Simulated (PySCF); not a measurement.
**33S chemical shifts**

How the numbers were obtained: NMR shieldings at PBE0/pcSseg-1/GIAO, GFN2-xTB geometry, in PySCF 2.14 (averaged over atoms made equivalent by symmetry, fast rotation or ring inversion, in vacuum, one conformer, non-relativistic).

Shieldings were converted by a linear fit to measured shifts: 33S: δ = 158.28 − 0.937σ (rms 33.3 ppm, 20 shifts vs sulfate, solution or neat liquid). A few per cent of atoms miss by over 2 rms, more outside the fitted compound classes.

Problem. Give the 33S shifts of `C[C@@H](F)[C@H](F)S(=O)(=O)Cl`, `Cc1ccsc1S(=O)(=O)Cl`, `FC[C@@H]1C[C@@]12C[C@@H]2S[SiH3]`, `CC(C)[C@@H](F)S(=O)(=O)Cl`, `CCS[SiH2]C1=CC[C@@H]1F`.

Solution. 
```tsv
compound	environment	δ (ppm)
C[C@@H](F)[C@H](F)S(=O)(=O)Cl	sulfonyl sulfur	13
[CH3:1][c:2]1[cH:3][cH:4][s:5][c:6]1[S:7](=[O:8])(=[O:9])[Cl:10]	S7: sulfonyl sulfur	-21
[CH3:1][c:2]1[cH:3][cH:4][s:5][c:6]1[S:7](=[O:8])(=[O:9])[Cl:10]	S5: aromatic ring sulfur	-85
FC[C@@H]1C[C@@]12C[C@@H]2S[SiH3]	sulfur bonded to C, Si	-460
CC(C)[C@@H](F)S(=O)(=O)Cl	sulfonyl sulfur	21
CCS[SiH2]C1=CC[C@@H]1F	sulfur bonded to C, Si	-465
```

Problem. Match the shifts 530, 33, -287, -379, -441 ppm to `CC[C@](C)(F)S(=O)(=O)Cl`, `CO[C@@H]1S[C@H]1C(F)F`, `CSC[SiH2]C1=CC[C@H]1F`, `CS/C(=C/C1CC1)[SiH2]F`, `C=C[C@@](C)([SiH3])C(=S)CF`.

Solution. 530: C=C[C@@](C)([SiH3])C(=S)CF (thione sulfur); 33: CC[C@](C)(F)S(=O)(=O)Cl (sulfonyl sulfur); -287: CS/C(=C/C1CC1)[SiH2]F (sulfide sulfur); -379: CSC[SiH2]C1=CC[C@H]1F (sulfide sulfur); -441: CO[C@@H]1S[C@H]1C(F)F (sulfide sulfur).

Run times: 10 timed runs behind this (PBE0/pcSseg-1 NMR shielding; inputs of 14 to 20 atoms) took 32 s to 1.9 min of wall time each (median 56 s), on one thread of various Arm Neoverse processors (where recorded). Some hosts were shared, so the times are rough.
